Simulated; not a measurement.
Isomers of C$_{2}$H$_{6}$GaNSi, relaxed with PBE0-D4/def2-TZVP; electronic energies, one conformer each and not always the lowest. Functionals use def2-TZVPP; CBS adds triple-zeta CCSD(T) − MP2 to the MP2 limit of def2-TZVPP and def2-QZVPP.

Outer-core shells of Ga are correlated without core-valence functions. Scalar relativity is left out up to krypton. Spin–orbit coupling is left out.

(1) Order them by energy at frozen-core CCSD(T)/CBS, lowest first. (An estimate is asked.)
A. `C#[C][Ga]([NH2])[SiH3]`
B. `C#C[SiH](N)[GaH2]`
C. `C/N=[C]1/[SiH2][GaH]1`

(2) How do PBE0-D4, B3LYP-D4, PBE-D4, HF/CBS(def2) place them (kJ/mol, against `C#[C][Ga]([NH2])[SiH3]`)? (Best estimate.)

Answers

(1) A (0.0 kJ/mol), B (28.6 kJ/mol), C (200.0 kJ/mol).

(2) The program gave:
```csv
isomer,PBE0-D4,B3LYP-D4,PBE-D4,HF/CBS(def2)
`C#C[SiH](N)[GaH2]`,16.0,15.7,17.9,16.2
`C/N=[C]1/[SiH2][GaH]1`,150.7,169.3,127.3,244.3
```

B3LYP here is the variant with VWN-RPA as its local correlation; programs differ in this.

Wall-clock times of runs on species here: CCSD(T)/def2-TZVPP single point (3 runs), 3.7 s to 3.9 min each. They ran on 2 to 4 threads of various AMD EPYC and Arm Neoverse processors, plus one NVIDIA H100 GPU for one of the runs. Shared hosts and GPUs; development build.
